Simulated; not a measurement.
Results of a calculation; reference values are marked as such.
All-electron atom: Fr69+ in [Ar]. Level of theory: scalar-relativistic Kohn-Sham, SCAN, spin-polarised, spherical densities, finite nucleus; meta-GGA in the generalised Kohn-Sham scheme; Fermi nuclear charge, rms radius 5.6951 fm (a radial shooting solver on a logarithmic mesh with Libxc functionals).

Normalised radial functions P(r) = r R(r), r in bohr:

```
   r/bohr * 2s, o 2p, + 3s (the largest magnitude, 4.12, reaches the edge; | marks zero, & curves that meet)
0.0009887                             o  +   *
 0.001227                             o   +   *
 0.001523                             o   +    *
 0.001875                             |o   +    *
 0.002327                             |o    +    *
 0.002888                             |o    +     *
 0.003585                             | o    +     *
 0.004449                             | o    +      *
 0.005477                             |  o   +       *
 0.006798                             |   o  +       *
 0.008437                             |     o+      *
  0.01047                             |     + o   *
    0.013                             |   +    * o
    0.016                             |+  *         o
  0.01986                           & |                o
  0.02465                   *   +     |                    o
  0.03059            *       +        |                       o
  0.03766      *           +          |                         o
  0.04674  *               +          |                          o
  0.05801  *                   +      |                        o
    0.072      *                     +|                    o
  0.08936            *                |       +      o
     0.11                  *          |         o    +
   0.1365                        *    |    o             +
   0.1695                           * | o               +
   0.2103                            *|o          +
    0.261                             &     +
   0.3214                             & +
   0.3989                             &+
    0.495                             &
```

2s: eigenvalue -24172 eV, 1 radial node at r = 0.0183 bohr, <r> = 0.0617 bohr, 90 % of the charge inside 0.0960 bohr. 2p: eigenvalue -21321 eV, 0 radial nodes, <r> = 0.0566 bohr, 90 % of the charge inside 0.0922 bohr. 3s: eigenvalue -9483.2 eV, 2 radial nodes at r = 0.0172, 0.0731 bohr, <r> = 0.151 bohr, 90 % of the charge inside 0.220 bohr.

Cost: the calculation behind this needed 0.11 s of wall time on one thread (processor not recorded).
